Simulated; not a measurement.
Reactions of CH$_{5}$FOSeSi (`OC(F)([SiH3])[SeH]`).

Calculated with an electronic-structure code (gas phase, PBE0-D4/def2-TZVP geometries, no zero-point term in ΔE). CCSD(T)/CBS adds triple-zeta CCSD(T) − MP2 to the extrapolated MP2 energy (def2 sets, frozen cores). This one scheme is used for every species, atoms too. DFT in def2-TZVPP. Open shells (•) are unrestricted, without spin–orbit coupling. Spin–orbit coupling would lower the free atoms: a little for C, F, O, Si; clearly for Se. Elements past krypton have def2 core potentials. For In, Se outer-core shells are correlated without core-valence functions, so the limit isn't a true one: a few kJ/mol of doubt a bond, and 10 to 20 or more in all where bonds break to atoms. Scalar relativity is left out up to krypton. Each species was taken in one conformer, which may not be the lowest.

```
                                                                        reaction  CCSD(T)/CBS(def2) (kJ/mol)
      `OC(F)([SiH3])[SeH]` + `[F][InH][F]` → `[F][In]([F])[SeH]` + `OC(F)[SiH3]`                        -145
`OC(F)([SiH3])[SeH]` + `[OH][AlH][SiH3]` → `[SiH3][O][AlH][SiH3]` + `OC(F)[SeH]`                           ?
                          `OC(F)([SiH3])[SeH]` → C• + F• + 5 H• + O• + Se• + Si•                           ?
 `OC(F)([SiH3])[SeH]` + `O[SiH2]N[SiH3]` → `[SiH3]N[SiH2]O[SiH3]` + `OC(F)[SeH]`                        -135
           `OC(F)([SiH3])[SeH]` + `BC[SiH2]S` → `BC[SiH2]S[SiH3]` + `OC(F)[SeH]`                         -93
                                `OC(F)([SiH3])[SeH]` + H₂ → `OC(F)[SiH3]` + H₂Se                         -62
                 `OC(F)([SiH3])[SeH]` + `C1NCS1` → `[SiH3]N1CSC1` + `OC(F)[SeH]`                           ?
       `OC(F)([SiH3])[SeH]` + `O=C(O)[SeH]` → `O=C([SeH])O[SiH3]` + `OC(F)[SeH]`                        -110
   `OC(F)([SiH3])[SeH]` + `[SiH3]N[SiH3]` → `[SiH3]N[SiH2][SeH]` + `OC(F)[SiH3]`                        -117
```

(1) Fill in the missing values. (Estimate.)

Largest T1 diagnostic: 0.017, for `[F][InH][F]`.

## Answers

(1) The program gave: `OC(F)([SiH3])[SeH]` + `[OH][AlH][SiH3]` → `[SiH3][O][AlH][SiH3]` + `OC(F)[SeH]`: -137.0 kJ/mol; `OC(F)([SiH3])[SeH]` → C• + F• + 5 H• + O• + Se• + Si•: +3243.5 kJ/mol; `OC(F)([SiH3])[SeH]` + `C1NCS1` → `[SiH3]N1CSC1` + `OC(F)[SeH]`: -74.2 kJ/mol.

Wall-clock times of runs on species here (2 to 14 atoms): PBE0-D4/def2-TZVPP single point (19 runs), 0.05 to 12 s each on 2 to 4 threads, plus one NVIDIA H100 GPU for one of the runs; PBE0-D4/def2-TZVP relaxation (19 runs), 0.15 s to 4 min each on 2 to 4 threads, plus one NVIDIA H100 GPU for one of the runs; CCSD(T)/def2-TZVPP single point (19 runs), 0.1 s to 17 min each on 2 to 4 threads, plus one NVIDIA H100 GPU for 3 of the runs; PBE0-D4/def2-TZVP vibrational analysis (12 runs), 0.15 s to 5.5 min each on 2 to 4 threads. They ran on various AMD EPYC, Arm Neoverse and Intel Xeon processors (where recorded). Some hosts and some GPUs were shared, so the times are rough. The program was a development build.
